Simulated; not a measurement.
Values are calculated unless marked as measured or tabulated.
Species: the roentgenium ion Rg13+. Configuration: [Hg] 5f14 6p(1/2: 1, 3/2: 3) (not the ground configuration). Level of theory: Dirac Kohn-Sham, BLYP, spin-unpolarised, spherical densities, finite nucleus; Fermi nuclear charge, rms radius 6.05 fm (estimated from 0.836 A^(1/3) + 0.57 fm) (a radial shooting solver on a logarithmic mesh with Libxc functionals).

Unscreened Slater integrals over Kohn-Sham orbitals (hartree). Large and small components are both included.

\begin{tabular}{lr}
integral & value \\ \hline
F0(6p3/2,6p3/2) & 0.79104 \\
F2(6p3/2,6p3/2) & 0.43808 \\
F0(6p3/2,5f7/2) & 0.91942 \\
F2(6p3/2,5f7/2) & 0.37702 \\
G2(6p3/2,5f7/2) & 0.16496 \\
G4(6p3/2,5f7/2) & 0.13730 \\
F0(6p3/2,5f5/2) & 0.92345 \\
F2(6p3/2,5f5/2) & 0.37193 \\
G2(6p3/2,5f5/2) & 0.15596 \\
G4(6p3/2,5f5/2) & 0.13108 \\
F0(6p3/2,6p1/2) & 0.84648 \\
G2(6p3/2,6p1/2) & 0.40197 \\
F0(5f7/2,5f7/2) & 1.2592 \\
F2(5f7/2,5f7/2) & 0.64743 \\
F4(5f7/2,5f7/2) & 0.43402 \\
F6(5f7/2,5f7/2) & 0.32352 \\
F0(5f7/2,5f5/2) & 1.2719 \\
F2(5f7/2,5f5/2) & 0.65321 \\
F4(5f7/2,5f5/2) & 0.43780 \\
G2(5f7/2,5f5/2) & 0.65118 \\
G4(5f7/2,5f5/2) & 0.43666 \\
G6(5f7/2,5f5/2) & 0.32552 \\
F0(5f7/2,6p1/2) & 1.0355 \\
G4(5f7/2,6p1/2) & 0.22591 \\
F0(5f5/2,5f5/2) & 1.2851 \\
F2(5f5/2,5f5/2) & 0.65976 \\
F4(5f5/2,5f5/2) & 0.44229 \\
F0(5f5/2,6p1/2) & 1.0414 \\
G2(5f5/2,6p1/2) & 0.28057 \\
F0(6p1/2,6p1/2) & 0.92560 \\
\end{tabular}

The calculation behind this took 0.25 s (wall time) on one thread (processor not recorded).
